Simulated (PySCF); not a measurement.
Isomers of C4H4O3Si, mass 127.993 u with the commonest isotopes. Level of theory: CAM-B3LYP/def2-SVPD in PySCF (dipole) on a GFN2-xTB geometry, gas phase. One conformer each, none proved a minimum here; rigid rotors.

Question: Order these by rotational constant A, smallest first.
A. `C#C[Si@@H]1OCC(=O)O1`
B. `O=C=C1CC(=O)[SiH2]O1`
C. `[O:1]=[CH:2][O:3][C:4]1=[CH:5][SiH2:6][C:7]1=[O:8]` with O1–C2–O3–C4 0°, C2–O3–C4–C5 1°

Answer: C (3384 MHz), B (3540 MHz), A (3777 MHz).

Question: Order these by dipole moment, largest first.
A. `C#C[Si@@H]1OCC(=O)O1`
B. `O=C=C1CC(=O)[SiH2]O1`
C. `[O:1]=[CH:2][O:3][C:4]1=[CH:5][SiH2:6][C:7]1=[O:8]` with O1–C2–O3–C4 0°, C2–O3–C4–C5 1°

Answer: A (3.83 D), C (1.93 D), B (1.17 D).

Question: Order these by out-of-plane moment Σ m c² = (Ia + Ib − Ic)/2, largest first.
A. `C#C[Si@@H]1OCC(=O)O1`
B. `O=C=C1CC(=O)[SiH2]O1`
C. `[O:1]=[CH:2][O:3][C:4]1=[CH:5][SiH2:6][C:7]1=[O:8]` with O1–C2–O3–C4 0°, C2–O3–C4–C5 1°

Answer: A (40.29 u·Å²), B (4.66 u·Å²), C (2.99 u·Å²).

| SMILES | point group | Ia (u·Å²) | Ib (u·Å²) | Ic (u·Å²) | κ | μa (D) | μb (D) | μc (D) |
| --- | --- | --- | --- | --- | --- | --- | --- | --- |
| C#C[Si@@H]1OCC(=O)O1 | C1 | 133.81 | 417.85 | 471.08 | -0.90 | 3.36 | 1.83 | 0.02 |
| O=COC1=C[SiH2]C1=O | – | 149.35 | 419.42 | 562.80 | -0.75 | 0.10 | 1.93 | 0.02 |
| O=C=C1CC(=O)[SiH2]O1 | Cs | 142.77 | 428.90 | 562.36 | -0.79 | 0.66 | 0.96 | 0.00 |

Run times: 3 timed runs behind this (TDDFT CAM-B3LYP/def2-SVPD; inputs of 12 atoms) needed 39 s to 1.8 min of wall time each, on one thread of Arm Neoverse V1 or Intel Xeon at 2.5 GHz. The hosts were shared, so the times are rough.
